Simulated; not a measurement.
`C[SiH2][NH][ZnH]` + CH₃OH → `C[O][ZnH]` + `C[SiH2]N`  (ligand exchange at a Zn–N bond)

Computed with an electronic-structure code on PBE0-D4/def2-TZVP structures; ΔE is electronic, products minus reactants. CCSD(T)/CBS is the MP2 limit (def2-TZVPP, def2-QZVPP) plus CCSD(T) − MP2 in def2-TZVPP, frozen cores. This one scheme is used for every species. DFT in def2-TZVPP. HSE06 is defined as in plane-wave codes. Scalar relativity is left out up to krypton. Each species was taken in one conformer, which may not be the lowest.

Is it downhill or uphill in electronic energy at CCSD(T)/CBS, and by how much? (An estimate is asked.)

Computed: Nearly level: ΔE = +0.4 kcal/mol.

What do these levels give: revPBE-D4, HSE06-D4, CAM-B3LYP, CCSD/def2-SVP, MP2/def2-TZVPP, HF/def2-QZVPP? (Estimate.)

Computed: revPBE-D4 0.0, HSE06-D4 0.3, CAM-B3LYP -1.9, CCSD/def2-SVP -0.3, MP2/def2-TZVPP 1.1, HF/def2-QZVPP -2.1 kcal/mol.

Largest T1 diagnostic among the species: 0.017.

In def2-TZVPP, CCSD(T) changes the Hartree–Fock value by +2.5 kcal/mol (the triples alone add +0.4 kcal/mol) and MP2 by +2.8 kcal/mol. The D4 term adds +1.3 kcal/mol with B3LYP and +0.7 kcal/mol with PBE0; it sums over pairs of atoms, weighted by their polarisabilities, and B3LYP, whose exchange is more repulsive, gets the larger term. Leaving LDA and LC-ωPBE aside and taking each functional with its dispersion term where it has one, the values, not all of them listed here, spread over 1.8 kcal/mol, from BLYP-D4 to PBE-QIDH. LDA lies +1.0 kcal/mol from PBE without D4.

B3LYP here is the variant with VWN-RPA as its local correlation; programs differ in this.

Wall-clock times of runs on species here (6 to 11 atoms): CCSD(T)/def2-SVP single point (2 runs), 0.55 to 2 s each on 2 threads; LC-wPBE/def2-TZVPP single point (2 runs), 1.7 to 2.3 s each on 2 to 4 threads; MP2/def2-QZVPP single point, 18 s on 2 threads; CCSD(T)/def2-QZVPP single point, 87 s on 2 threads. They ran on AMD EPYC 7R13 or Intel Xeon Platinum 8488C (where recorded). Some hosts were shared, and the program was a development build.
